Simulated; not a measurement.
BiC8⁺. The state is a singlet with charge 1. Geometry PBE-D4/def2-SVP.

| atom | x (Å) | y (Å) | z (Å) |
| --- | --- | --- | --- |
| Bi1 | -2.2330 | 0.5602 | -2.5780 |
| C2 | 1.0115 | -1.3454 | 0.2918 |
| C3 | -1.2018 | 0.8170 | -0.6361 |
| C4 | 0.4561 | 1.2256 | 1.3077 |
| C5 | 0.1175 | -1.3174 | -0.5960 |
| C6 | -0.5062 | 1.2486 | 0.4854 |
| C7 | -0.7821 | -0.4145 | -1.1775 |
| C8 | 1.3515 | 0.2205 | 1.4854 |
| C9 | 1.7865 | -0.9948 | 1.4173 |

In the def2 sets Bi takes a core potential; there is no spin–orbit coupling. The restricted singlet is unstable towards broken spin symmetry in Hartree–Fock (as tested in another run); at PBE-D4/def2-TZVP, BLYP-D4/def2-TZVP, r2SCAN-D4/def2-TZVP, PBE0-D4/def2-SVP and others this wasn't settled. Another isomer (singlet) lies 0.80 eV lower at PBE0-D4/def2-TZVP; other spin states weren't run for this one.

Task: Estimate the orbital energies around the gap (eV) with PBE-D4/def2-TZVP, BLYP-D4/def2-TZVP, r2SCAN-D4/def2-TZVP, PBE0-D4/def2-SVP, PBE0-D4/def2-TZVP.

Result: 
```
orbital  PBE-D4/def2-TZVP  BLYP-D4/def2-TZVP  r2SCAN-D4/def2-TZVP  PBE0-D4/def2-SVP  PBE0-D4/def2-TZVP
 HOMO−9            -16.89             -16.78               -17.39            -18.70             -18.56
 HOMO−8            -15.15             -14.93               -15.53            -16.68             -16.58
 HOMO−7            -15.08             -14.86               -15.48            -16.62             -16.54
 HOMO−6            -13.66             -13.44               -13.95            -14.92             -14.81
 HOMO−5            -13.44             -13.24               -13.76            -14.79             -14.69
 HOMO−4            -13.14             -12.94               -13.42            -14.37             -14.27
 HOMO−3            -12.73             -12.56               -13.04            -14.04             -13.94
 HOMO−2            -11.86             -11.70               -12.14            -13.03             -12.96
 HOMO−1            -10.39             -10.21               -10.53            -11.18             -11.10
   HOMO            -10.12              -9.99               -10.29            -11.12             -11.05
   LUMO             -9.07              -8.89                -9.03             -8.51              -8.45
 LUMO+1             -8.84              -8.69                -8.82             -8.21              -8.12
 LUMO+2             -8.02              -7.89                -7.89             -7.22              -7.16
 LUMO+3             -7.57              -7.44                -7.48             -6.67              -6.72
 LUMO+4             -7.33              -7.24                -7.21             -6.32              -6.38
 LUMO+5             -5.72              -5.64                -5.38             -4.88              -4.91
```

Wall time of the runs with 9 atoms in the input: PBE0-D4/def2-SVP single point, 2.2 s; BLYP-D4/def2-TZVP single point, 4 s; PBE-D4/def2-TZVP single point, 4.6 s; r2SCAN-D4/def2-TZVP single point, 7.5 s; PBE0-D4/def2-TZVP single point, 8.5 s. They ran on 4 threads of Arm Neoverse V2. Launch command: `dft run in.yaml --threads 4 --pin off --events-out ev --progress --plain --max-ram 4787MiB`. The times give a sense of scale, and aren't a controlled comparison. The hosts were shared, and the program was a development build.
